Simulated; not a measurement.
Species: the seaborgium ion Sg2+. Configuration: [Rn] 5f14 6d3 7s1. Method: scalar-relativistic Kohn-Sham, r2SCAN, spin-polarised, spherical densities, finite nucleus; open shells are filled with parallel spins first (spin-orbit coupling, left out, can overturn this in heavy ions); meta-GGA in the generalised Kohn-Sham scheme; Fermi nuclear charge, rms radius 5.97 fm (estimated from 0.836 A^(1/3) + 0.57 fm); computed with a radial shooting solver on a logarithmic mesh with Libxc functionals.

Normalised radial functions P(r) = r R(r), r in bohr:

r	5f up	5f down	6d up
0.0004742	0.0000	0.0000	0.0000
0.0005521	0.0000	0.0000	0.0000
0.0006479	0.0000	0.0000	0.0000
0.0007543	0.0000	0.0000	0.0000
0.0008851	0.0000	0.0000	0.0000
0.00103	0.0000	0.0000	0.0000
0.001209	0.0000	0.0000	0.0000
0.001408	0.0000	0.0000	0.0000
0.001652	0.0000	0.0000	0.0001
0.001923	0.0000	0.0000	0.0001
0.002257	0.0000	0.0000	0.0001
0.002627	0.0000	0.0000	0.0002
0.003083	0.0000	0.0000	0.0003
0.003589	0.0000	0.0000	0.0005
0.004212	0.0000	0.0000	0.0007
0.004904	0.0000	0.0000	0.0011
0.005754	0.0001	0.0001	0.0016
0.006699	0.0001	0.0001	0.0024
0.007861	0.0002	0.0002	0.0035
0.009152	0.0003	0.0003	0.0051
0.01074	0.0005	0.0005	0.0076
0.0125	0.0008	0.0008	0.0109
0.01456	0.0014	0.0014	0.0155
0.01708	0.0025	0.0025	0.0223
0.01989	0.0041	0.0042	0.0310
0.02334	0.0071	0.0071	0.0432
0.02717	0.0116	0.0117	0.0580
0.03188	0.0193	0.0194	0.0773
0.03711	0.0307	0.0309	0.0988
0.04355	0.0492	0.0495	0.1235
0.0507	0.0753	0.0758	0.1465
0.0595	0.1150	0.1157	0.1659
0.06927	0.1671	0.1681	0.1741
0.08129	0.2393	0.2407	0.1651
0.09463	0.3239	0.3258	0.1337
0.111	0.4251	0.4276	0.0734
0.1293	0.5227	0.5257	-0.0068
0.1517	0.6086	0.6122	-0.1030
0.1766	0.6514	0.6552	-0.1853
0.2073	0.6283	0.6319	-0.2346
0.2413	0.5197	0.5226	-0.2228
0.2831	0.3045	0.3061	-0.1378
0.3296	0.0155	0.0154	0.0004
0.3837	-0.3235	-0.3256	0.1612
0.4503	-0.6797	-0.6839	0.3019
0.5243	-0.9589	-0.9647	0.3592
0.6152	-1.1398	-1.1464	0.3080
0.7162	-1.1848	-1.1911	0.1567
0.8405	-1.1124	-1.1172	-0.0750
0.9785	-0.9636	-0.9658	-0.3158
1.148	-0.7657	-0.7640	-0.5409
1.337	-0.5738	-0.5679	-0.6940
1.569	-0.3938	-0.3841	-0.7740
1.826	-0.2565	-0.2451	-0.7728
2.143	-0.1508	-0.1397	-0.7029
2.495	-0.0836	-0.0746	-0.5906
2.928	-0.0405	-0.0344	-0.4479
3.408	-0.0181	-0.0145	-0.3121
4	-0.0067	-0.0051	-0.1893
4.656	-0.0021	-0.0016	-0.1034
5.464	-0.0005	-0.0004	-0.0469
6.361	-0.0001	-0.0001	-0.0187
7.465	0.0000	0.0000	-0.0058
8.69	0.0000	0.0000	-0.0015

5f up: eigenvalue -48.538 eV, 1 radial node at r = 0.332 bohr, <r> = 0.864 bohr, 90 % of the charge inside 1.34 bohr. 5f down: eigenvalue -48.087 eV, 1 radial node at r = 0.332 bohr, <r> = 0.855 bohr, 90 % of the charge inside 1.32 bohr. 6d up: eigenvalue -21.428 eV, 3 radial nodes at r = 0.128, 0.329, 0.801 bohr, <r> = 2.04 bohr, 90 % of the charge inside 3.07 bohr.

Cost: the run behind this took 0.36 s on one thread (processor not recorded).
